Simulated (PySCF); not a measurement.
Compound: GeH₆N₂.
Geometry (PBE0-D3(BJ)/def2-SVP, Å), atoms numbered from 1 in this order:
```xyz
9
GeH6N2 angstrom
N     -1.4987   -0.1079   -0.0553
N     -0.2597   -0.6855   -0.3487
Ge     1.3010    0.0434    0.2870
H     -1.7828   -0.3566    0.8905
H     -1.4846    0.9119   -0.1212
H     -0.2488   -1.0835   -1.2817
H      2.4706   -0.7223   -0.3565
H      1.4042    1.5562   -0.0420
H      1.3115   -0.1060    1.8212
```

All values: PBE0/pcSseg-1 (PySCF, non-relativistic), on one gas-phase PBE0-D3(BJ)/def2-SVP geometry that isn't relaxed in the solvent. The solvent is an IEF-PCM continuum (Bondi radii, 1.10 Å for H, scaled by 1.2). Specific hydrogen bonds and non-electrostatic terms are outside this model. Spin–orbit coupling is left out although an atom past zinc is present.

| run | E − E(gas) (kcal/mol) | HOMO (eV) | HOMO–LUMO gap (eV) | dipole (D) |
| --- | --- | --- | --- | --- |
| gas | 0.00 | -6.75 | 7.46 | 0.91 |
| P | -4.68 | -6.71 | 7.61 | 1.19 |
| Q | -2.08 | -6.72 | 7.52 | 1.02 |

Problem. The runs were made in acetonitrile and benzene. Which run belongs to which solvent?

Solution. P = acetonitrile, Q = benzene. The dielectric constants are 2.271 (benzene), 35.69 (acetonitrile), and the energy falls further as ε rises. In this model the ground state sees the solvent through ε alone.

Problem. How constant is the ratio of the lowering to (ε − 1)/(2ε + 1)?

Solution. 
```json
{"solvent": "benzene", "(ε − 1)/(2ε + 1)": "0.229", "E − E(gas) (kcal/mol)": "-2.08", "ratio (kcal/mol)": "-9.1", "polarisation term (kcal/mol)": "-2.16"}
{"solvent": "acetonitrile", "(ε − 1)/(2ε + 1)": "0.479", "E − E(gas) (kcal/mol)": "-4.68", "ratio (kcal/mol)": "-9.8", "polarisation term (kcal/mol)": "-5.13"}
```

The ratio changes by +7.6 % in size from benzene to acetonitrile. The polarisation term is half the interaction of the solute with the induced surface charges.

Run times: 3 timed runs behind this (PBE0/pcSseg-1 NMR shielding; inputs of 9 atoms) took 4.9 to 5.8 s of wall time each, on one thread of Arm Neoverse V2. The hosts were shared with other jobs, which can slow a run.
